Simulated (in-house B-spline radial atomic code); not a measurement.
Ionisation energies along the 92-electron series, configuration [Rn] 5f6, as differences of self-consistent energies. NIST's values go from ground level to ground level; the uncertainty of those that are theory runs from under 0.1 % in few-electron ions to several per cent in heavy many-electron ones. Computed with a B-spline radial code for spherical atoms: non-relativistic Hartree-Fock, average of the configuration, point nuclei.

This level leaves out relativity, spin-orbit splitting included, which matters for heavy ions.

```
  ion  configuration after  ionisation energy (eV)  IE/(q+1)² (eV)  -ε less Coulomb ΔSCF (eV)  tabulated value (eV)  computed minus tabulated (eV)
 Pu2+             [Rn] 5f5                    24.7          2.7451                     2.7576                  21.1                            3.6
 Am3+             [Rn] 5f5                       ?               ?                          ?                     ?                              ?
 Cm4+             [Rn] 5f5                    60.6          2.4228                     2.6427                    51                            9.6
 Bk5+             [Rn] 5f5                    81.1          2.2522                    0.79146                  70.1                           11.0
 Cf6+             [Rn] 5f5                   103.2          2.1052                          -                    91                           12.2
 Es7+             [Rn] 5f5                   126.7            1.98                          -                 112.9                           13.8
 Fm8+             [Rn] 5f5                       ?               ?                          ?                     ?                              ?
 Md9+             [Rn] 5f5                   178.1          1.7812                          -                   162                           16.1
No10+             [Rn] 5f5                   205.9          1.7014                          -                   187                           18.9
Lr11+             [Rn] 5f5                   235.0          1.6316                          -                   216                           19.0
Rf12+             [Rn] 5f5                   265.3            1.57                          -                   244                           21.3
Db13+             [Rn] 5f5                   297.0          1.5154                          -                   274                           23.0
Sg14+             [Rn] 5f5                   329.9          1.4664                          -                   306                           23.9
Bh15+             [Rn] 5f5                       ?               ?                          ?                     ?                              ?
Hs16+             [Rn] 5f5                   399.6          1.3826                          -                   371                           28.6
Mt17+             [Rn] 5f5                   436.2          1.3464                          -                   406                           30.2
Ds18+             [Rn] 5f5                   474.1          1.3133                          -                   442                           32.1
```

Problem. Fill in the row of Am3+.

Solution. ionisation energy (eV): 41.7; IE/(q+1)² (eV): 2.608; -ε less Coulomb ΔSCF (eV): 2.6906; tabulated value (eV): 36.8; computed minus tabulated (eV): 4.9.

Problem. Fill in the row of Fm8+.

Solution. ionisation energy (eV): 151.7; IE/(q+1)² (eV): 1.8731; tabulated value (eV): 136; computed minus tabulated (eV): 15.7.

Problem. Fill in the row of Bh15+.

Solution. ionisation energy (eV): 364.1; IE/(q+1)² (eV): 1.4224; tabulated value (eV): 337; computed minus tabulated (eV): 27.1.

Cost: 34 timed runs behind this took 0.09 to 0.33 s of wall time each (median 0.14 s), on one thread (processor not recorded).
